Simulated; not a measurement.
Computed with an electronic-structure code on PBE0-D4/def2-TZVP structures; ΔE is electronic, products minus reactants. CCSD(T)/CBS adds triple-zeta CCSD(T) − MP2 to the extrapolated MP2 energy (def2 sets, frozen cores). Each species was taken in one conformer, which may not be the lowest. Close contacts that the SMILES don't draw, and that count in the energies: O···B 1.75 Å in `BC(C)=O`.

Consider the formal exchange of groups at a B–C bond: `BC(C)=O` + `CNCCN` → `BNCCN` + `CC(C)=O`.

`BC(C)=O`:

Cartesian coordinates in Å:
```
B -1.434 0.525 0.393
C -0.048 0.157 -0.117
C 1.203 -0.609 -0.174
O -0.338 1.125 -0.835
H -2.382 -0.018 -0.089
H -1.522 1.281 1.313
H 0.962 -1.660 -0.356
H 1.876 -0.230 -0.943
H 1.682 -0.571 0.809
```

`CNCCN`:

```xyz
15

C    -1.387   -1.365   -0.900
N    -0.218   -0.879   -0.201
C     0.054    0.525   -0.433
C     1.212    0.993    0.434
N     1.003    0.870    1.865
H    -1.503   -2.437   -0.728
H    -2.278   -0.868   -0.506
H    -1.364   -1.189   -1.988
H     0.593   -1.424   -0.471
H     0.263    0.752   -1.494
H    -0.849    1.088   -0.165
H     1.445    2.035    0.197
H     2.107    0.416    0.167
H     0.620   -0.051    2.054
H     0.302    1.535    2.169
```

`BNCCN`:

```xyz
14

B     1.926    0.506    1.347
N     0.647    0.418    0.835
C     0.011   -0.743    0.261
C    -0.639   -0.412   -1.071
N    -1.633    0.635   -0.882
H     2.310    1.558    1.773
H     2.622   -0.472    1.351
H     0.044    1.229    0.791
H    -0.758   -1.134    0.941
H     0.759   -1.529    0.134
H     0.130   -0.031   -1.750
H    -1.040   -1.335   -1.514
H    -2.470    0.262   -0.452
H    -1.908    1.046   -1.765
```

`CC(C)=O`:

Z-matrix (Å, degrees):
```
C
C 1 1.506
H 1 1.093 2 110.6
H 1 1.094 2 109.7 3 117.5
H 1 1.088 2 110.1 3 -121.9
C 2 1.506 1 116.4 3 -53.2
O 2 1.206 1 121.8 3 126.8
H 6 1.093 2 110.6 1 -53.3
H 6 1.094 2 109.7 1 64.2
H 6 1.088 2 110.1 1 -175.2
```

| level | ΔE (kJ/mol) |
| --- | --- |
| CCSD(T)/def2-TZVPP | -213.2 |
| CCSD/CBS(def2) | -219.2 |

**Question.** What does CCSD(T)/CBS give? (Estimate.)

**Answer.** The program gave: -215.0 kJ/mol. The listed levels differ from it by 1.8, -4.2 kJ/mol.

Largest T1 diagnostic among the species: 0.017.

From PBE to PBE0 (25 % exact exchange), in def2-TZVPP and without D4, ΔE moves by −8.5 kJ/mol. In def2-TZVPP, CCSD(T) changes the Hartree–Fock value by +23.1 kJ/mol (the triples alone add +4.2 kJ/mol) and MP2 changes it by +22.6 kJ/mol.

CCSD(T)/CBS has its own doubt, a few kJ/mol and more with outer-core shells, so smaller differences from it don't rank the levels.

Wall times of runs on species here (9 to 15 atoms): PBE0-D4/def2-TZVPP single point (4 runs), 2 to 3.7 s each; PBE0-D4/def2-TZVP relaxation (4 runs), 20 to 79 s each; PBE0-D4/def2-TZVP vibrational analysis (3 runs), 78 s to 2.6 min each; CCSD(T)/def2-TZVPP single point (4 runs), 43 s to 15 min each. They ran on 2 to 4 threads of Arm Neoverse V2 (where recorded). Some hosts were shared, so the times are rough. The program was a development build.
